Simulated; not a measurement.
# Reading a saddle point

A first-order saddle point of SiN2H10O, singlet, PBE0-D4/def2-TZVP, with one imaginary mode of 409i cm⁻¹:

```xyz
14
angstrom
Si -0.5357 0.0573 -0.9666
H -0.4081 -1.4089 -0.2298
H 0.3058 -0.4916 -2.0867
H -2.0224 -0.1269 -1.0217
N -0.4042 1.7657 -1.5769
H 0.6300 -0.2048 1.4285
O 0.1198 0.6739 0.5715
H 0.3112 -1.7241 1.0330
N 0.8145 -1.2741 1.8514
H -0.1427 1.8290 -2.5503
H -1.2105 2.3604 -1.4349
H 0.4124 1.5709 0.3624
H 1.7853 -1.5585 1.8933
H 0.3447 -1.4685 2.7269
```

Basis: def2-TZVPP and def2-QZVPP; cores frozen in the correlated methods. Extrapolation: Hartree–Fock as exp(−7.88 √X), correlation as X^−2.97.

Problem. Which contacts change along the imaginary mode, and what lies on either side? (A judgement: the text doesn't fix the answer.)

Solution. By the calculation: The step is SiNH₅ ([NH2][SiH3]) + H₂O + NH₃ → SiNH₅O ([NH2][SiH2][OH]) + NH₃ + H₂, with the molecules in contact on both sides. Shortening one way: Si1–O7, H2–H8, H6–N9; lengthening the same way: Si1–H2, H6–O7, H8–N9.
| pair | one side (Å) | saddle (Å) | other side (Å) |
| --- | --- | --- | --- |
| Si1–O7 | 3.85 | 1.78 | 1.66 |
| H2–H8 | 3.26 | 1.49 | 0.75 |
| H6–N9 | 1.86 | 1.16 | 1.01 |
| Si1–H2 | 1.49 | 1.65 | 3.98 |
| H6–O7 | 0.98 | 1.33 | 2.24 |
| H8–N9 | 1.02 | 1.06 | 2.60 |

Problem. Which side is lower, and how far does the saddle lie above each? (An estimate is asked for; the value comes from the calculation.)

Solution. By the calculation: The side with Si1–O7, H2–H8, H6–N9 short is lower by 0.539 eV; the saddle lies 1.856 eV above it and 1.318 eV above the other (CCSD(T) at an estimated basis limit (MP2 extrapolated from triple and quadruple zeta, plus CCSD(T) − MP2 in triple zeta); electronic energies).

T1 diagnostic: at most 0.011.

Labels in which every atom is bracketed show which atoms are joined, not bond orders.

For scale, one of the runs: CCSD(T)/def2-TZVPP, 275 basis functions, launched by `dft run in.yaml --threads 8 --pin off --events-out ev --progress --plain --max-ram 19148MiB`. Hardware: 8 CPU threads of an Arm Neoverse V2, shared host. Wall time 83 s; peak host memory 7.7 GiB.
